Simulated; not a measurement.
Polarisability of the rutherfordium ion Rf+, [Rn] 5f14 6d1 7s2, at imaginary frequency. Method: scalar-relativistic Kohn-Sham, LB94 model potential, spin-unpolarised, spherical densities, finite nucleus; Fermi nuclear charge, rms radius 5.95 fm (estimated from 0.836 A^(1/3) + 0.57 fm); computed with a radial shooting solver on a logarithmic mesh with Libxc functionals. Response by self-consistent Sternheimer equations with the Hartree and adiabatic LDA kernel, the relativistic mass of each level held fixed and spin-orbit coupling left out.

| w (hartree) | alpha1(iw) (bohr^3) |
|---|---|
| 0.00266 | 36.46 |
| 0.0143 | 36.38 |
| 0.0360 | 35.93 |
| 0.0697 | 34.58 |
| 0.118 | 31.67 |
| 0.186 | 26.92 |
| 0.280 | 20.96 |
| 0.413 | 15.11 |
| 0.605 | 10.34 |
| 0.892 | 6.871 |
| 1.35 | 4.416 |
| 2.12 | 2.650 |
| 3.59 | 1.386 |
| 6.94 | 0.5524 |
| 17.5 | 0.1253 |

Static values: alpha1 = 36.46 bohr^3 (5.404 angstrom^3; uncoupled 64.66). C6 = 363.1, triple-dipole C9 = 9023 atomic units. One-pole (London) frequency 4 C6 / (3 alpha1^2) = 0.364 hartree, against 0.541 for minus the highest occupied eigenvalue.

Timing: the run behind this took 2 s of wall time on one thread (processor not recorded).
